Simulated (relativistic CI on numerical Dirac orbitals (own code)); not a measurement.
## Fl111+: sensitivity of the levels to the model

Base calculation: Dirac-Coulomb-Breit CI, orbitals from a KLI potential per configuration, QED by a radiative potential, unscaled Slater integrals.

Configuration list (outside the closed core 1s2): 2s, 2p, 3s, 3p, 3d, 4s, 4p, 4d, 4f, 5s, 5p, 5d, 5f, 5g. Levels of other configurations are missing.

Variants: (1) configuration mixing switched off. Shifts of the energy above 2s 2S_1/2, in eV, for the lowest level and the first level of each name with at least 55 % of one term (blank where a level changes its place among those of its configuration and J or its character, or is not in the variant):

| Level | Base | Δ(1) |
| --- | --- | --- |
| 2s 2S_1/2 | 0.0 | 0.0 |
| 2p 2P°_1/2 | 258.9 | +0.8 |
| 2p 2P°_3/2 | 13207.3 | -0.4 |
| 3s 2S_1/2 | 33771.5 | -0.7 |
| 3p 2P°_1/2 | 33820.6 | -0.9 |
| 3p 2P°_3/2 | 37691.3 | -0.5 |
| 3d 2D_3/2 | 37693.7 | -0.5 |
| 3d 2D_5/2 | 38491.1 | -0.5 |
| 4s 2S_1/2 | 44926.5 | -0.7 |
| 4p 2P°_1/2 | 44943.5 | -1.0 |
| 4p 2P°_3/2 | 46538.9 | -0.5 |
| 4d 2D_3/2 | 46540.5 | -0.5 |
| 4f 2F°_5/2 | 46880.9 | -0.5 |
| 4d 2D_5/2 | 46881.8 | -0.5 |
| 4f 2F°_7/2 | 47038.1 | -0.5 |
| 5s 2S_1/2 | 49835.1 | -0.6 |
| 5p 2P°_1/2 | 49843.0 | -0.9 |
| 5p 2P°_3/2 | 50641.9 | -0.5 |
| 5d 2D_3/2 | 50642.8 | -0.5 |
| 5f 2F°_5/2 | 50817.4 | -0.5 |
| 5d 2D_5/2 | 50817.8 | -0.5 |
| 5g 2G_7/2 | 50898.3 | -0.5 |

At this charge energies of transitions that change n are usually good to better than 1 %, and those within a shell (Δn = 0) to a few per cent.

Ionisation energy from the two ground configurations alone: base 57817.9 eV.

Cost: of two timed runs behind this, the shorter needed 0.47 s of wall time and the longer 0.51 s, on one thread (processor not recorded).
